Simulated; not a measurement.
Reactions of `BN(C)[SiH2]Cl`.

Program: an electronic-structure code. Geometries: PBE0-D4/def2-TZVP. ΔE: electronic, gas phase. CCSD(T)/CBS adds triple-zeta CCSD(T) − MP2 to the extrapolated MP2 energy (def2 sets, frozen cores). This one scheme is used for every species. DFT in def2-TZVPP. B3LYP here is the variant with VWN-RPA as its local correlation; programs differ in this. For Se outer-core shells are correlated without core-valence functions, which leaves a few kJ/mol of doubt a bond. Scalar relativity is left out up to krypton. Each species was taken in one conformer, which may not be the lowest.

```
                                                      reaction  ωB97X-V (kJ/mol)  B3LYP-D4 (kJ/mol)  MP2/CBS(def2) (kJ/mol)
 `BN(C)[SiH2]Cl` + `F[SiH2]SS` → `SS[SiH2]Cl` + `BN(C)[SiH2]F`                -4                 -6                      -4
              `BN(C)[SiH2]Cl` + H₂Se → `Cl[SiH2][SeH]` + `BNC`                -9                -10                     -11
`BN(C)[SiH2]Cl` + `[NH2][AlH2]` → `B[NH][AlH2]` + `CN[SiH2]Cl`                 9                 10                      14
           `BN(C)[SiH2]Cl` + `COC#N` → `BCOC#N` + `CN[SiH2]Cl`               131                135                     140
           `BN(C)[SiH2]Cl` + `BNCC` → `BN(CC)[SiH2]Cl` + `BNC`                 0                  0                       0
     `BN(C)[SiH2]Cl` + `N=C=[Se]` → `CN=C=[Se]` + `BN[SiH2]Cl`               -25                -23                     -21
`BN(C)[SiH2]Cl` + `C[NH][ZnH]` → `B[N](C)[ZnH]` + `CN[SiH2]Cl`               -24                -25                     -22
          `BN(C)[SiH2]Cl` + `B[SeH]` → `B[Se][SiH2]Cl` + `BNC`                -7                 -8                     -11
```

Q: Give the CCSD(T)/CBS values in the same order. (Estimate.)

A: the program gave: -5, -10, 13, 137, 0, -19, -24, -8 kJ/mol.

Largest T1 diagnostic: 0.016, for `N=C=[Se]`.

Wall times of runs on species here (3 to 15 atoms): PBE0-D4/def2-TZVPP single point (21 runs), 0.56 to 3.6 s each on 2 to 4 threads, plus one NVIDIA H100 GPU for one of the runs; PBE0-D4/def2-TZVP vibrational analysis (17 runs), 4.5 s to 3.1 min each on 2 to 4 threads. They ran on various AMD EPYC, Arm Neoverse and Intel Xeon processors (where recorded). Some hosts and some GPUs were shared, and the program was a development build.
